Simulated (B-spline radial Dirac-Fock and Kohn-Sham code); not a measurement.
**Electron momentum distribution of U⁶⁴⁺: Compton profiles**

System: the U⁶⁴⁺ ion in the configuration [Ar] 3d10.

Input file task.json (cfg lists n, l and occupation; rrms is the nuclear radius in fm):

```json
{"items": [{
  "Z": 92,
  "q": 64,
  "cfg": [[1, 0, 2], [2, 0, 2], [2, 1, 6], [3, 0, 2], [3, 1, 6], [3, 2, 10]],
  "A": 238,
  "rrms": 5.8571,
  "do": ["scatter"],
  "s": [0.0, 0.05, 0.1, 0.15, 0.2, 0.25, 0.3, 0.35, 0.4, 0.45, 0.5, 0.6, 0.7, 0.8, 0.9, 1.0, 1.1, 1.2, 1.4, 1.6, 1.8, 2.0, 2.5, 3.0, 3.5, 4.0, 5.0, 6.0],
  "pz": [0, 0.1, 0.2, 0.3, 0.4, 0.5, 0.6, 0.8, 1.0, 1.2, 1.4, 1.6, 1.8, 2.0, 2.5, 3.0, 4.0, 5.0, 7.0, 10.0, 15.0, 20.0, 30.0, 40.0, 60.0, 100.0],
  "hv_scatter": [1000, 2000, 8047.8, 10000, 20000, 30000, 50000, 100000]
}]}
```

Run with: `python xray_run.py task.json out`

The computed values come from a radial atomic solver: the impulse approximation on Dirac-Fock densities. pz is in atomic units of momentum; subshell profiles are per electron, for a selection of subshells; open shells are spread over both j values by their weights.

| pz | J total | J 1s1/2 | J 2p1/2 | J 2p3/2 | J 3d5/2 |
| --- | --- | --- | --- | --- | --- |
| 0 | 0.7166 | 0.00743 | 0.0128 | 0.0152 | 0.0242 |
| 1 | 0.7147 | 0.00743 | 0.0128 | 0.0152 | 0.0242 |
| 1.2 | 0.7139 | 0.00743 | 0.0128 | 0.0152 | 0.0242 |
| 1.4 | 0.7129 | 0.00742 | 0.0128 | 0.0152 | 0.0242 |
| 1.6 | 0.7117 | 0.00742 | 0.0128 | 0.0152 | 0.0242 |
| 1.8 | 0.7104 | 0.00742 | 0.0128 | 0.0152 | 0.0242 |
| 2 | 0.7089 | 0.00742 | 0.0128 | 0.0152 | 0.0242 |
| 2.5 | 0.7046 | 0.00742 | 0.0128 | 0.0152 | 0.0242 |
| 3 | 0.6993 | 0.00741 | 0.0128 | 0.0152 | 0.0242 |
| 4 | 0.6857 | 0.00740 | 0.0128 | 0.0152 | 0.0242 |
| 5 | 0.6683 | 0.00738 | 0.0127 | 0.0151 | 0.0241 |
| 7 | 0.6228 | 0.00733 | 0.0127 | 0.0151 | 0.0239 |
| 10 | 0.5337 | 0.00723 | 0.0126 | 0.0148 | 0.0227 |
| 15 | 0.3719 | 0.00699 | 0.0120 | 0.0138 | 0.0177 |
| 20 | 0.2443 | 0.00668 | 0.0110 | 0.0120 | 0.0111 |
| 30 | 0.1094 | 0.00589 | 0.00789 | 0.00753 | 0.00307 |
| 40 | 0.05488 | 0.00500 | 0.00494 | 0.00401 | 0.000756 |
| 60 | 0.01870 | 0.00333 | 0.00167 | 0.000980 | 5.73e-05 |
| 100 | 0.004520 | 0.00132 | 0.000228 | 7.66e-05 | 1.12e-06 |

J(0) = 0.7166. The 3p3/2 subshell gives the largest part, 20 %.

Mean momentum ⟨p⟩ by subshell (a.u.): 1s1/2 111, 2s1/2 39.7, 2p1/2 51.5, 2p3/2 41.5, 3s1/2 20.2, 3p1/2 24.0, 3p3/2 21.1, 3d3/2 25.2, 3d5/2 24.3.
